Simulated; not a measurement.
## Which isomer of C2H2AlFTe gives these data?

These gas-phase data were calculated for one isomer of C2H2AlFTe at B3LYP-D3(BJ)/def2-SVP (harmonic, unscaled wavenumbers; equilibrium rotational constants with average atomic masses):

```
rotational constants            : 4.051, 1.399, 1.04 GHz
all wavenumbers above 1500 cm⁻¹ : 3173, 3132, 1517
dipole moment                   : 1.67 D (PBE0/def2-TZVPD)
```

Candidates:

(1) `C#[C][Al]([F])[TeH]`, a singlet
(2) `[F][Al]1[CH]=C[Te]1`, a singlet

Q: Which structure fits?

A: Candidate (2). No mode falls between 3300 and 3560 cm⁻¹, where the ≡C–H stretch of (1) would stand.

The same quantities for all candidates:

```tsv
	rotational constants (GHz)	wavenumbers above 1500 cm⁻¹	dipole (D)	E above the lowest, B3LYP-D3(BJ)/def2-SVP (kcal/mol)
(1)	3.46, 0.9792, 0.7632	3449, 2122, 2105	1.76	6.4
(2)	4.051, 1.399, 1.04	3173, 3132, 1517	1.67	0.0
```

Each candidate is one conformer. Atoms past krypton carry core potentials. Programs: an electronic-structure code.

Time and hardware: 6 timed runs behind this (inputs of 7 atoms) took 45 s to 6.5 min of wall time each (median 81 s), on one thread of AMD EPYC (Zen 3). The hosts were shared, so the times are rough. The program was a development build.
